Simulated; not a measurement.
Reaction (redistribution): `[F][InH2]` + `N#COBO` → `N#C[O][InH][F]` + `BO`

Computed with an electronic-structure code on PBE0-D4/def2-TZVP structures; ΔE is electronic, products minus reactants. CBS: MP2 limit from def2 TZ/QZ plus the TZ coupled-cluster correction, frozen cores. This one scheme is used for every species. DFT in def2-TZVPP. Elements past krypton have def2 core potentials. For In outer-core shells are correlated without core-valence functions, which leaves a few kJ/mol of doubt a bond. Each species was taken in one conformer, which may not be the lowest.

`[F][InH2]`:

Z-matrix (Å, degrees):
```
In
F 1 1.961
H 1 1.702 2 110.4
H 1 1.702 2 110.4 3 180.0
```

`N#COBO`:

```xyz
7

N    -0.830    2.082    1.760
C    -0.785    1.107    1.148
O    -0.786    0.006    0.489
B     0.265   -0.336   -0.365
O     0.110   -1.515   -0.975
H     1.191    0.403   -0.496
H     0.834   -1.746   -1.561
```

`N#C[O][InH][F]`:

Cartesian coordinates in Å:
```
N 0.982 -0.683 2.443
C 0.876 -0.653 1.290
O 0.794 -0.650 0.023
In -0.537 0.385 -1.101
F -1.657 1.361 0.113
H -0.458 0.239 -2.767
```

`BO`:

```xyz
5

B     0.090    0.376   -0.166
O    -0.043   -0.965   -0.148
H     0.471    0.867   -1.189
H    -0.167    1.030    0.809
H    -0.351   -1.308    0.694
```

```csv
level,ΔE (kJ/mol)
B97M-V,74.4
ωB97X-V,65.2
```

What does CCSD(T)/CBS give? (An estimate is asked.)

Computed: +59.9 kJ/mol. The listed levels differ from it by 14.5, 5.3 kJ/mol.

What do rigid-rotor, harmonic-oscillator terms from PBE0-D4/def2-TZVP frequencies (298.15 K, 1 bar) make of the CCSD(T)/CBS value? (Best estimate.)

Computed: ΔZPE = +2.0 kJ/mol, ΔH = +63.7 kJ/mol, ΔS = 19 J/(mol·K), ΔG = +58.1 kJ/mol.

Largest T1 diagnostic among the species: 0.017.

Leaving LDA and LC-ωPBE aside and taking each functional with its dispersion term where it has one, the values, not all of them listed here, spread over 14.1 kJ/mol, from BLYP-D4 to B97M-V. LDA lies +21.4 kJ/mol from PBE without D4. From PBE to PBE0 (25 % exact exchange), in def2-TZVPP and without D4, ΔE moves by +4.9 kJ/mol.

CCSD(T)/CBS has its own doubt, a few kJ/mol and more with outer-core shells, so smaller differences from it don't rank the levels.

Wall times of runs on species here (4 to 7 atoms): BLYP-D4/def2-TZVPP single point (4 runs), 0.65 to 2.7 s each; PBE0-D4/def2-TZVPP single point (4 runs), 0.65 to 3.5 s each; wB97X-V/def2-TZVPP single point (4 runs), 2 to 11 s each; B97M-V/def2-TZVPP single point (4 runs), 2.1 to 11 s each; CCSD(T)/def2-TZVPP single point (4 runs), 2.5 s to 2.7 min each; PBE0-D4/def2-TZVP vibrational analysis (4 runs), 13 s to 2.2 min each. They ran on 2 threads of Arm Neoverse V1 (where recorded). Some hosts were shared, so the times are rough. The program was a development build.
